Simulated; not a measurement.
Reactions of CH6GeOSe, SMILES `C[O][GeH2][SeH]`.

Program: an electronic-structure code. Geometries: PBE0-D4/def2-TZVP. ΔE: electronic, gas phase. CBS: MP2 limit from def2 TZ/QZ plus the TZ coupled-cluster correction, frozen cores. This one scheme is used for every species, atoms too. Functionals use def2-TZVPP. Open shells (•) are unrestricted, without spin–orbit coupling. Spin–orbit coupling would lower the free atoms: a little for C, O; clearly for Ge, Se. Bonds to Ge, Se are less sure, by a few kJ/mol each and by 10 to 20 or more in all where they break to atoms, as the def2 sets lack core-valence functions. Scalar relativity is left out up to krypton. Each species was taken in one conformer, which may not be the lowest.

```tsv
reaction	PBE-D4 (eV)	r2SCAN-D4 (eV)	B2PLYP (eV)
`C[O][GeH2][SeH]` → C• + Ge• + 6 H• + O• + Se•	33.64	33.39	32.83
`C[O][GeH2][SeH]` → `[CH2]` (triplet) + `[OH][GeH2][SeH]`	4.05	3.74	3.89
`C[O][GeH2][SeH]` + `N=C(O)[SiH3]` → `N=C(O)[SiH2][SeH]` + `C[O][GeH3]`	0.25	0.25	0.26
`C[O][GeH2][SeH]` → `[GeH2][SeH]`• + `C[O]`•	3.74	3.70	3.87
`C[O][GeH2][SeH]` + `O[SiH](O)F` → `O[Si](O)(F)[SeH]` + `C[O][GeH3]`	0.13	0.12	0.18
`C[O][GeH2][SeH]` + CH₄ → `[CH3][GeH2][SeH]` + CH₃OH	0.50	0.56	0.55
`C[O][GeH2][SeH]` + `N=C[SiH3]` → `N=C([SiH3])[SeH]` + `C[O][GeH3]`	0.77	0.80	0.86
`C[O][GeH2][SeH]` + H₂ → `[GeH3][SeH]` + CH₃OH	0.17	0.21	0.16
`C[O][GeH2][SeH]` + `NC[SeH]` → `CNC[SeH]` + `[OH][GeH2][SeH]`	-0.27	-0.27	-0.27
`C[O][GeH2][SeH]` + `OPO` → `OP(O)[SeH]` + `C[O][GeH3]`	0.33	0.34	0.44
```

Q: Give the CCSD(T)/CBS values in the same order. (An estimate is asked.)

A: the program gave: 33.47, 3.96, 0.23, 4.18, 0.14, 0.49, 0.88, 0.18, -0.28, 0.45 eV.

Largest T1 diagnostic: 0.019, for `C[O]`•.

Wall-clock times of runs on species here (2 to 11 atoms): PBE-D4/def2-TZVPP single point (21 runs), 0.1 to 4.7 s each; PBE0-D4/def2-TZVP vibrational analysis (17 runs), 0.15 s to 2.4 min each. They ran on 2 to 4 threads of various AMD EPYC, Arm Neoverse and Intel Xeon processors (where recorded). Some hosts were shared with other jobs. The program was a development build.
